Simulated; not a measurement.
Rf II, configuration [Rn] 5f14 6d3 (not the ground configuration).

All-electron calculation, Dirac Kohn-Sham, B86b exchange with PBE correlation, spin-unpolarised, spherical densities, point nucleus; open shells fill j = l - 1/2 first. Program: a radial shooting solver on a logarithmic mesh with Libxc functionals.

Energy parts (eV):
total: -1055279.60
kinetic: 1416254.43
electron-nucleus: -2839657.00
Hartree: 384696.75
exchange-correlation: -16573.78

Orbitals (lengths in bohr, moments of r in powers of bohr; r(90%) holds 90 % of the orbital's charge):
| orbital | occ. | eigenvalue (eV) | <1/r> | r(90%) | small-component weight |
|---|---|---|---|---|---|
| 1s1/2 | 2 | -157801.6 | 158.3 | 0.0211 | 1.72e-01 |
| 2s1/2 | 2 | -30961.05 | 41.25 | 0.0738 | 4.17e-02 |
| 2p1/2 | 2 | -29937.36 | 40.98 | 0.0632 | 4.18e-02 |
| 2p3/2 | 4 | -22725.77 | 26.31 | 0.0792 | 3.32e-02 |
| 3s1/2 | 2 | -8110.910 | 14.67 | 0.180 | 1.45e-02 |
| 3p1/2 | 2 | -7652.058 | 14.52 | 0.172 | 1.45e-02 |
| 3p3/2 | 4 | -5937.461 | 10.61 | 0.202 | 1.19e-02 |
| 3d3/2 | 4 | -5260.447 | 10.51 | 0.179 | 1.18e-02 |
| 3d5/2 | 6 | -4943.066 | 9.847 | 0.187 | 1.12e-02 |
| 4s1/2 | 2 | -2213.647 | 6.268 | 0.374 | 5.51e-03 |
| 4p1/2 | 2 | -2001.009 | 6.135 | 0.374 | 5.40e-03 |
| 4p3/2 | 4 | -1527.422 | 4.802 | 0.429 | 4.42e-03 |
| 4d3/2 | 4 | -1205.837 | 4.632 | 0.429 | 4.20e-03 |
| 4d5/2 | 6 | -1124.188 | 4.396 | 0.444 | 3.98e-03 |
| 4f5/2 | 6 | -700.6071 | 4.168 | 0.433 | 3.63e-03 |
| 4f7/2 | 8 | -677.4094 | 4.079 | 0.440 | 3.54e-03 |
| 5s1/2 | 2 | -527.9536 | 2.859 | 0.740 | 1.97e-03 |
| 5p1/2 | 2 | -438.6357 | 2.738 | 0.765 | 1.86e-03 |
| 5p3/2 | 4 | -311.8050 | 2.222 | 0.883 | 1.47e-03 |
| 5d3/2 | 4 | -184.6177 | 2.006 | 0.975 | 1.24e-03 |
| 5d5/2 | 6 | -166.1546 | 1.909 | 1.02 | 1.16e-03 |
| 5f5/2 | 6 | -23.8865 | 1.425 | 1.46 | 6.90e-04 |
| 5f7/2 | 8 | -20.9120 | 1.380 | 1.52 | 6.54e-04 |
| 6s1/2 | 2 | -82.1224 | 1.194 | 1.63 | 4.93e-04 |
| 6p1/2 | 2 | -54.6116 | 1.065 | 1.82 | 3.99e-04 |
| 6p3/2 | 4 | -34.3497 | 0.8357 | 2.25 | 2.62e-04 |
| 6d3/2 | 3 | -8.1507 | 0.5132 | 3.99 | 9.40e-05 |
| 6d5/2 | 0 | -7.2150 | 0.4707 | 4.34 | 7.81e-05 |

The highest occupied level is 6d3/2 at -8.151 eV. Summed over all electrons, <r^2> = 67.17 bohr^2, which gives a Langevin (diamagnetic) susceptibility term of -53.2 x 10^-6 cm^3/mol.

Timing: the run behind this took 0.27 s on one thread (processor not recorded).
